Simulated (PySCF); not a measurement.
Ionisation energy of Po⁴⁴⁺ by level of theory

Po⁴⁴⁺ [Kr] 4d4 [4d3/2^4, M_J = 0] → Po⁴⁵⁺ [Kr] 4d3 [4d3/2^3, M_J = 3/2], as a difference of total energies. Calculation: PySCF 2.14, in an even-tempered Gaussian basis (16 s from 5.8 bohr⁻², ratio 2.8; 14 p from 7.5 bohr⁻², ratio 2.8; 9 d from 7.5 bohr⁻², ratio 2.8; 3 f from 29 bohr⁻², ratio 3); the two-component X2C-1e Hamiltonian. Correlated levels: [Ar] 3d10 frozen; the 90 highest virtual spinors dropped. "Screened" scales the spin-orbit matrix elements by Boettger's factors to mimic the two-electron term; Breit and QED terms are absent.

```json
{"method": "GHF (spin-free)", "ionisation energy (eV)": "2265.0"}
{"method": "GMP2 (spin-free)", "ionisation energy (eV)": "2265.0"}
{"method": "GHF (screened spin-orbit)", "ionisation energy (eV)": "2282.2"}
{"method": "GMP2 (screened spin-orbit)", "ionisation energy (eV)": "2282.7"}
```

Breit and QED terms and the two-electron picture change are absent.

The spin-free rows relax to the high-spin LS determinant and lack the spin-orbit shift.

The labels give the starting determinants; with spin-orbit coupling the two ends relaxed to ⟨J²⟩ = 0.00, ⟨L²⟩ = 2.55, ⟨S²⟩ = 2.55 and ⟨J²⟩ = 3.76, ⟨L²⟩ = 7.69, ⟨S²⟩ = 2.16.

For comparison: 2281 ± 4 eV (theoretical estimate listed by NIST; NIST Atomic Spectra Database, ionization energies).
